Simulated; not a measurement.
Geometry optimisation, RHF/def2-SVP.

input.yaml

```yaml
crystal:
  periodic: [false, false, false]
  atoms:
    - { symbol: Ga, position_ang: [0.003061, -0.237372, 0.011152] }
    - { symbol: Cl, position_ang: [-0.088574, -0.479516, 2.211344] }
    - { symbol: C, position_ang: [1.697737, -0.035118, -0.948635] }
    - { symbol: H, position_ang: [2.102118, -1.022507, -1.182243] }
    - { symbol: H, position_ang: [1.54715, 0.502929, -1.884837] }
    - { symbol: H, position_ang: [2.426473, 0.496134, -0.33636] }
    - { symbol: Cl, position_ang: [-1.917259, -0.337871, -0.95607] }
    - { symbol: H, position_ang: [-0.165307, 2.407947, 0.818996] }
    - { symbol: H, position_ang: [-0.156698, 1.961475, 1.374253] }
basis:
  gaussian: { orbitals: def2-SVP }
hamiltonian:
  xc: hf
relax:
  f_tol: 0.03
  max_steps: 50
output:
  orbitals: {}
```

Command:

```bash
$ dft run input.yaml --threads 2 --pin off --max-ram 3072MiB --backend cpu --events-out ev --progress --plain --runs-dir out
```

Where does it end, and by what steps?

The run converged. The force dipped under the threshold on the way, but the program's further checks kept it going. After 7 steps the energy has fallen by 0.143 eV; H9 moved furthest, 0.49 Å.

| step | energy less start (eV) | largest force component (eV/Å) | accepted |
| --- | --- | --- | --- |
| 0 | 0.0000 | 1.223 | yes |
| 1 | -0.1167 | 0.318 | yes |
| 2 | -0.1313 | 0.233 | yes |
| 3 | -0.1403 | 0.055 | yes |
| 4 | -0.1401 | 0.172 | no |
| 5 | -0.1420 | 0.011 | yes |
| 6 | -0.1427 | 0.035 | yes |
| 7 | -0.1430 | 0.023 | yes |

```xyz
9
Properties=species:S:1:pos:R:3
Ga 0.013 -0.441 0.023
Cl -0.059 -0.900 2.130
C 1.687 -0.079 -0.929
H 2.120 -1.023 -1.268
H 1.509 0.547 -1.803
H 2.407 0.408 -0.272
Cl -1.907 -0.477 -0.957
H -0.193 2.774 0.757
H -0.128 2.448 1.427
```

Whether the end is a true minimum wasn't checked by a vibrational analysis.

The run took 10 s on 2 threads of Intel(R) Xeon(R) 6975P-C (Granite Rapids) (shared host), peak memory 0.26 GiB.
